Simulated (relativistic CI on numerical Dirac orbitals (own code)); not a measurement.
# Bh⁶⁹⁺: sensitivity of the levels to the model

Base calculation: Dirac-Coulomb-Breit CI, KLI orbitals optimised for each configuration, model QED, unscaled Slater integrals.

Configurations in the expansion (outside the closed core [Ar] 3d10): 4s2 4p6 4d2, 4s2 4p6 4d 4f, 4s2 4p5 4d3, 4s2 4p5 4d2 4f, 4s 4p6 4d3, 4s 4p6 4d2 4f, 4s2 4p6 4f 5s, 4s2 4p6 4d 5s, 4s2 4p6 4d 5p, 4s2 4p6 4d 5d, 4s2 4p5 4d2 5s, 4s2 4p6 4d 5f, 4s2 4p6 5s 5p, 4s2 4p6 4d 5g, 4s2 4p6 4d 6s, 4s 4p6 4d2 5s, 4s2 4p6 4d 6d, 4s2 4p6 4d 6g, 4s2 4p6 4f2, 4s2 4p5 4f3, 4s 4p6 4f3, 4p6 4d4, 4p5 4d5, 4p5 4d4 4f, 4s2 4p6 4f 5p, 4s2 4p5 4f2 5p, 4s 4p6 4f2 5p, 4s2 4p6 5s2, 4s2 4p5 4f 5s2, 4s 4p6 4f 5s2, 4s2 4p6 5p2, 4s2 4p5 4f 5p2, 4s 4p6 4f 5p2, 4p6 4d3 5s, 4p5 4d4 5s, 4p5 4d3 4f 5s, 4s 4p6 4d 5s2, 4s 4p5 4d 4f 5s2, 4p6 4d 4f 5s2. Double excitations out of closed p, d and f shells are left out; levels of such configurations are missing from the list, as are those of other unlisted configurations, and high levels can miss mixing partners. These lack a partner that the ground configuration has and come out too high: 4s2 4p5 4d2 5s, 4s 4p6 4d2 5s.

Variants: (1) configuration mixing switched off; (2) one mean potential for all configurations. Shifts of the energy above 4s2 4p6 4d2 3F_2, in eV, for the lowest level and the first level of each name with at least 55 % of one term (blank where a level changes its place among those of its configuration and J or its character, or is not in the variant):

```csv
Level,Base,Δ(1),Δ(2)
4s2 4p6 4d2 3F_2,0.000,0.000,0.000
4s2 4p6 4d2 3P_0,15.891,+0.309,+0.001
4s2 4p6 4d2 3F_3,126.475,-0.023,+0.001
4s2 4p6 4d2 1G_4,136.018,+0.283,+0.001
4s2 4p6 4d2 3P_1,136.024,+0.344,+0.002
4s2 4p6 4d2 3F_4,258.315,+0.106,+0.003
4s2 4p6 4d2 1S_0,280.144,-0.118,+0.005
4s2 4p6 4d 4f 3H°_4,462.437,-3.156,-0.379
4s2 4p6 4d 4f 3H°_5,514.998,+0.528,-0.371
4s2 4p5 4d3 3I°_7,549.131,-3.350,-0.248
```

At this charge energies of transitions that change n are usually good to better than 1 %, and those within a shell (Δn = 0) to a few per cent.

Ionisation energy from the two ground configurations alone: base 5078.33 eV. The NIST ASD value (theoretical) is 5080 eV.

LS names give the leading component of a level, which can be under half, so a name can repeat, a term be missing and a line seem to break the LS rules.

Cost: 3 timed runs behind this needed 8.5 to 9.4 s of wall time each, on one thread of Intel Xeon 6975P-C (Granite Rapids). The hosts were shared with other jobs, which can slow a run.
